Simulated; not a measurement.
OV, quartet (typed; the unrestricted solution is spin-contaminated, and with the search for lower states off its stability was not checked, so it may lie above the lowest Hartree–Fock state), geometry from GFN2-xTB (such geometries of metal compounds can be far from the true shape), with bond 2-1 at 2.2 times its length.

Input for the program:
Input:
```yaml
crystal:
  periodic: [false, false, false]
  atoms:
    - {symbol: V, position_ang: [-0.00000000, -0.00000000, -0.39310740]}
    - {symbol: O, position_ang: [0.00000000, 0.00000000, 2.95813317]}
basis:
  gaussian:
    orbitals: def2-SV_P_.json
hamiltonian:
  xc: hf
magnetization: {spin_polarized: true, initial_magnetization: 3}
scf: {lower_state_search: off}
```
The basis file holds def2-SV(P) in the JSON format of the Basis Set Exchange.

What does this run give for the number of basis functions, <S^2>, total energy?


| Quantity | Value |
|---|---|
| number of basis functions | 38 |
| <S^2> | 4.822 |
| total energy | -1017.4289 Eh |
